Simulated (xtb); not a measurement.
xtb input:

```bash
xtb mol.xyz --gfn 1 --sp --chrg 0 --uhf 0
```
mol.xyz:
```
7

Si    -1.07247936     0.08671498     0.21192337
P      1.12328073    -0.06802843    -0.33237524
H     -1.81711390    -0.89255904    -0.61340246
H     -1.53175281     1.45323290    -0.12913028
H     -1.35648375    -0.17410058     1.64265359
H      1.31288995    -1.29737137     0.35134168
H      1.55796051     0.71721488     0.76723878
```

Question: Which total energy does the run end on?

Answer: -7.18988 Eh (GFN1-xTB).
